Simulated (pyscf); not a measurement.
## F–C•(F)–Si(F)(F)–O–Si(F)(F)–F (SMILES F[C](F)[Si](F)(F)O[Si](F)(F)F), doublet

Gas-phase minimum from PySCF at ωB97X-D3(BJ)/def2-SVP, one conformer. F–C•(F)–Si(F)(F)–O–Si(F)(F)–F lies 5.1 kcal/mol over its isomer F–C•(O–Si(F)(F)–F)–Si(F)(F)–F (electronic energy, ωB97M-D3(BJ)/def2-TZVP). 

SMILES: F[C](F)[Si](F)(F)O[Si](F)(F)F
```xyz
11

F      3.3260    -0.7254    -0.1061
C      2.6946    -0.9184     1.0371
F      3.3021    -1.8078     1.7996
Si     0.9145    -0.5097     1.2334
F     -0.1000    -1.6247     0.6765
F      0.6041    -0.3504     2.7968
O      0.6445     0.8820     0.4252
Si    -0.4697     1.9628    -0.0501
F     -0.0235     3.4289     0.3839
F     -0.6335     1.9250    -1.6343
F     -1.8753     1.6274     0.6264
```
Charge 0, spin multiplicity 2.

Bonded distances (Å): F1–C2 1.320, C2–F3 1.320, C2–Si4 1.837, Si4–F5 1.607, Si4–F6 1.602, Si4–O7 1.632, O7–Si8 1.623, Si8–F9 1.593, Si8–F10 1.593, Si8–F11 1.596. Bond angles (°): F1–C2–F3 112.3, F1–C2–Si4 121.6, F3–C2–Si4 122.3, C2–Si4–F5 114.9, C2–Si4–F6 108.3, C2–Si4–O7 107.3, F5–Si4–F6 106.6, F5–Si4–O7 108.4, F6–Si4–O7 111.5, Si4–O7–Si8 145.7, O7–Si8–F9 109.9, O7–Si8–F10 110.2, O7–Si8–F11 109.9, F9–Si8–F10 108.8 (the first ones only).

Properties at ωB97X-D3(BJ)/def2-SVP:

- Harmonic wavenumbers, unscaled: 12, 15, 29, 37, 103, 124, 209, 212, 242, 277, 292, 316, 330, 382, 395, 414, 498, 631, 708, 872, 946, 991, 1024, 1029, 1178, 1321, 1398 cm⁻¹
- Zero-point energy: 20.0 kcal/mol
- Rotational symmetry number: 1
- Entropy of this conformer at 298 K and 1 atm, rigid rotor and harmonic oscillator, modes under 100 cm⁻¹ raised to 100: 466.7 J/(mol K)
- Dipole moment: 0.73 D
- Spin expectation value S2: 0.753

Single-point totals, which compare only within one level:

| level | total energy (hartree) |
|---|---|
| ωB97X-D3(BJ)/def2-TZVP | -1392.10323 |
| PBE/def2-TZVP | -1390.93146 |
| r²SCAN/def2-TZVP | -1391.63550 |
| B3LYP-D3(BJ)/def2-TZVP | -1392.06124 |
| PBE0-D3(BJ)/def2-TZVP | -1390.98872 |
| M06-2X/def2-TZVP | -1391.71591 |
| ωB97M-D3(BJ)/def2-TZVP | -1392.24609 |

The lowest mode is so soft that the shape along it may change with the basis. Soft torsions are taken as harmonic, which can shift the entropy by several J/(mol K).
